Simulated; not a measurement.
Trial structure: ZrF3Cl, start shape: square planar, trans Cl/F, F/F.

```xyz
5

Zr     0.0000     0.0867     0.0000
F      2.2344     0.0867     0.0000
F      0.0000     2.3211     0.0000
F     -2.2344     0.0867     0.0000
Cl     0.0000    -2.5811     0.0000
```
Charge 0, spin multiplicity 1.

Task: Describe the outcome of relaxing it with B3LYP (VWN5)/def2-TZVP with def2 ECPs, restricted.

Result: After 7 energy evaluations the energy has fallen by 289.6 kJ/mol and the intended bonds are there, in a shape that is square planar, trans Cl/F, F/F. The end point (C2v): saddle of order 1 or more (164i, 35i cm⁻¹; values under 40i may be noise). The lowest imaginary mode moves mainly F2, F4, F3. The symmetry of the start probably held the run here.
Pushed off the saddle, the structure relaxes by a further 204.5 kJ/mol and now the bonds are those of the previous point, in a shape that is tetrahedral (now against before: Cl–Zr 2.36 against 2.40 Å; sorted bond angles differing by up to 70°). The end point (C3v): minimum.

Final geometry:
```xyz
5

Zr     0.0000     0.0727    -0.0618
F      1.5471     0.2453    -1.1525
F      0.0000     1.4633     1.2341
F     -1.5471     0.2453    -1.1525
Cl     0.0000    -2.0266     1.0097
```

Bonds are judged by distance (1.2 times the sum of covalent radii, 1.32 for bridging hydrogen, 1.5 where pieces are held stiffly; atoms across a flat four-ring of two O, N, S or halogen bridges, and doubly bridged s-block atoms, are not joined).
